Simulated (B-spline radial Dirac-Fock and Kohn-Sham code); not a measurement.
Electron momentum distribution of Es⁵²⁺: Compton profiles

System: einsteinium as Es⁵²⁺, configuration [Kr] 4d10 4f1.

The computed values come from a B-spline atomic structure program: the impulse approximation on relativistic Hartree-Fock (Dirac-Fock) wave functions, averaged over the configuration. pz is in atomic units of momentum; subshell profiles are per electron, for a selection of subshells; open shells are spread over both j values by their weights.

```
  pz  J total  J 3p3/2  J 3d5/2   J 4p3/2   J 4f7/2
   0    1.724   0.0340   0.0226    0.0637    0.0353
0.66    1.719   0.0340   0.0226    0.0637    0.0353
0.91    1.715   0.0340   0.0226    0.0637    0.0353
 1.2    1.708   0.0340   0.0226    0.0636    0.0353
 1.7    1.693   0.0340   0.0226    0.0633    0.0353
 2.3    1.666   0.0339   0.0226    0.0623    0.0353
 3.2    1.610   0.0338   0.0226    0.0593    0.0353
 4.4    1.505   0.0333   0.0226    0.0514    0.0352
   6    1.318   0.0319   0.0226    0.0361    0.0347
 8.2    1.027   0.0282   0.0222    0.0168    0.0321
  11   0.7214   0.0214   0.0210   0.00692    0.0248
  15   0.4729   0.0114   0.0176   0.00600    0.0129
  21   0.2855  0.00328   0.0108   0.00267   0.00352
  29   0.1518  0.00155  0.00430  0.000539  0.000551
  40  0.07000  0.00137  0.00104  0.000431  5.18e-05
```

J(0) = 1.724. The 4d5/2 subshell gives the largest part, 17 %.

Mean momentum ⟨p⟩ by subshell (a.u.): 1s1/2 129, 2s1/2 45.8, 2p1/2 59.0, 2p3/2 45.1, 3s1/2 22.6, 3p1/2 26.8, 3p3/2 22.7, 3d3/2 27.2, 3d5/2 26.0, 4s1/2 13.2, 4p1/2 14.8, 4p3/2 13.3, 4d3/2 15.0, 4d5/2 14.6, 4f5/2 16.4, 4f7/2 16.2.
